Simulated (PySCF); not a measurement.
All of these have the formula C4H9O2P. Level of theory: PySCF, TDDFT CAM-B3LYP/def2-SVPD, vertical, gas phase, core orbitals frozen in the response. Geometries: GFN2-xTB; one conformer of each isolated species. Triplets are in the Tamm–Dancoff approximation.

A. `C(/P=C\OC)OC`
B. `C=C(C)[P@@](C)(=O)O`
C. `O=[PH]1CCOCC1`
D. `C=CC[P@@](C)(=O)O`

Lowest singlet levels (six at most, fewer where fewer were computed) with oscillator strengths:

1. 279 nm (f 0.005); 250 nm (f 0.320); 212 nm (f 0.003); 205 nm (f 0.015); 198 nm (f 0.045); 186 nm (f 0.116); T1 2.54 eV
2. 171 nm (f 0.002); 169 nm (f 0.017); 162 nm (f 0.006); 161 nm (f 0.000); 158 nm (f 0.016); 156 nm (f 0.006); T1 7.03 eV
3. 191 nm (f 0.002); 174 nm (f 0.217); 166 nm (f 0.170); 163 nm (f 0.004); 162 nm (f 0.054); 158 nm (f 0.008); T1 4.33 eV
4. 180 nm (f 0.229); 171 nm (f 0.004); 162 nm (f 0.058); 159 nm (f 0.138); 156 nm (f 0.060); 155 nm (f 0.016); T1 4.38 eV

Task: Match each spectrum to its molecule.

Result: 1 = A, 2 = C, 3 = B, 4 = D.
- A: S1 at 4.44 eV, HOMO-1→LUMO (93%); Löwdin shares by element: HOMO phosphorus 38%, carbon 26% or more, oxygen 20% or more (atoms not listed hold the other 16%); LUMO carbon 38% or more, phosphorus 34%, oxygen 10% or more (atoms not listed hold the other 17%); HOMO -7.65 and LUMO -0.09 eV.
- B: S1 at 6.48 eV, HOMO-1→LUMO (71%), HOMO→LUMO (20%); Löwdin shares by element: HOMO carbon 58% or more, oxygen 22% or more (atoms not listed hold the other 20%); LUMO carbon 61% or more, phosphorus 7%, hydrogen 7% or more (atoms not listed hold the other 24%); HOMO -9.34 and LUMO 0.61 eV.
- C: S1 at 7.26 eV, HOMO→LUMO (72%), HOMO→LUMO+3 (11%); Löwdin shares by element: HOMO oxygen 54%, phosphorus 8%, carbon 7% or more (atoms not listed hold the other 32%); LUMO carbon 21% or more, phosphorus 9%, oxygen 8% or more (atoms not listed hold the other 62%); HOMO -9.12 and LUMO 1.12 eV; point group Cs, 1 of its 6 listed states under f = 0.0005.
- D: S1 at 6.87 eV, HOMO→LUMO (94%); Löwdin shares by element: HOMO carbon 55% or more, oxygen 18% or more (atoms not listed hold the other 27%); LUMO carbon 63% or more, hydrogen 7% or more (atoms not listed hold the other 30%); HOMO -8.88 and LUMO 0.86 eV.

Time and hardware: 4 timed runs behind this (TDDFT CAM-B3LYP/def2-SVPD; inputs of 16 atoms) took 2.1 to 2.8 min of wall time each, on one thread (processor not recorded).
